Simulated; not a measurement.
Reactions of C2H6ClFGe (`[CH3][Ge]([CH3])([F])[Cl]`).

Calculated with an electronic-structure code (gas phase, PBE0-D4/def2-TZVP geometries, no zero-point term in ΔE). CBS: MP2 limit from def2 TZ/QZ plus the TZ coupled-cluster correction, frozen cores. This one scheme is used for every species. Elements past krypton have def2 core potentials. For Ge, In, Se outer-core shells are correlated without core-valence functions, which leaves a few kJ/mol of doubt a bond. Scalar relativity is left out up to krypton. One conformer a species, not always the lowest.

| reaction | MP2/CBS(def2) (kJ/mol) | CCSD/CBS(def2) (kJ/mol) |
| --- | --- | --- |
| `[CH3][Ge]([CH3])([F])[Cl]` + `CC(C)[NH][InH][F]` → `CC(C)[NH][Ge]([CH3])([CH3])[Cl]` + `[F][InH][F]` | 13 | 13 |
| `[CH3][Ge]([CH3])([F])[Cl]` → `C[CH](Cl)[GeH2][F]` | 209 | 205 |
| `[CH3][Ge]([CH3])([F])[Cl]` + `N=C(F)Cl` → `C/N=C(/F)Cl` + `[CH3][GeH]([F])[Cl]` | 72 | 70 |
| `[CH3][Ge]([CH3])([F])[Cl]` → `FC[CH](Cl)[GeH3]` | 368 | 355 |
| `[CH3][Ge]([CH3])([F])[Cl]` + `[CH3][Al]([F])[SH]` → `C[S][Al]([CH3])[F]` + `[CH3][GeH]([F])[Cl]` | 74 | 73 |
| `[CH3][Ge]([CH3])([F])[Cl]` + H₂Se → `[CH3][Ge]([CH3])([Cl])[SeH]` + H–F | -6 | 8 |
| `[CH3][Ge]([CH3])([F])[Cl]` → `[F][Ge][Cl]` + `CC` | 111 | 96 |
| `[CH3][Ge]([CH3])([F])[Cl]` + `CC(C)N` → `CC(C)[NH][Ge]([CH3])([CH3])[Cl]` + H–F | 39 | 50 |
| `[CH3][Ge]([CH3])([F])[Cl]` + H–F → `[CH3][Ge]([CH3])([F])[F]` + HCl | 15 | 8 |
| `[CH3][Ge]([CH3])([F])[Cl]` + `[CH3][GeH]([Cl])[SeH]` → `[CH3][Ge]([CH3])([Cl])[SeH]` + `[CH3][GeH]([F])[Cl]` | 2 | 5 |

Q: Give the CCSD(T)/CBS values in the same order. (Best estimate.)

A: The calculation gave: 13, 203, 70, 353, 72, 4, 98, 45, 9, 4 kJ/mol.

Largest T1 diagnostic: 0.017, for `[F][InH][F]`.

Wall times of runs on species here (2 to 22 atoms): PBE0-D4/def2-TZVP relaxation (20 runs), 0.65 s to 1.7 min each on 2 to 6 threads, plus one NVIDIA H100 GPU for 7 of the runs; PBE0-D4/def2-TZVP vibrational analysis (13 runs), 1.2 s to 2.9 min each on 2 to 4 threads. They ran on various AMD EPYC, Arm Neoverse and Intel Xeon processors (where recorded). Some hosts and some GPUs were shared with other jobs. The program was a development build.
